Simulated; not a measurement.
Consider the ligand exchange at a B–C bond: `CC#CBO` + `[SiH3]N[SiH3]` → `OBN([SiH3])[SiH3]` + `C#CC`.

Computed with an electronic-structure code on PBE0-D4/def2-TZVP structures; ΔE is electronic, products minus reactants. CCSD(T)/CBS adds triple-zeta CCSD(T) − MP2 to the extrapolated MP2 energy (def2 sets, frozen cores). This one scheme is used for every species. DFT in def2-TZVPP. One conformer a species, not always the lowest.

Task: Is it downhill or uphill in electronic energy at CCSD(T)/CBS, and by how much? (An estimate is asked.)

Result: the program gave: Downhill: ΔE = -63.1 kJ/mol.

Task: What do these levels give: PBE0, HF/def2-TZVPP, MP2/def2-TZVPP, CCSD/def2-TZVPP, HF/def2-QZVPP, HF/CBS(def2)? (An estimate is asked.)

Result: the program gave: PBE0 -52.3, HF/def2-TZVPP -55.6, MP2/def2-TZVPP -63.3, CCSD/def2-TZVPP -62.9, HF/def2-QZVPP -55.5, HF/CBS(def2) -55.5 kJ/mol.

Largest T1 diagnostic among the species: 0.014.

In def2-TZVPP, CCSD(T) changes the Hartree–Fock value by −7.9 kJ/mol (the triples alone add −0.6 kJ/mol) and MP2 changes it by −7.7 kJ/mol. From PBE to PBE0 (25 % exact exchange), in def2-TZVPP and without D4, ΔE moves by −4.8 kJ/mol.

Wall-clock times of runs on species here (7 to 13 atoms): PBE0-D4/def2-TZVPP single point (4 runs), 0.75 to 4.3 s each; PBE0-D4/def2-TZVP vibrational analysis (3 runs), 21 s to 2.8 min each. They ran on 2 to 4 threads of AMD EPYC 9R45 or Arm Neoverse V1 (where recorded). Some hosts were shared, so the times are rough. The program was a development build.
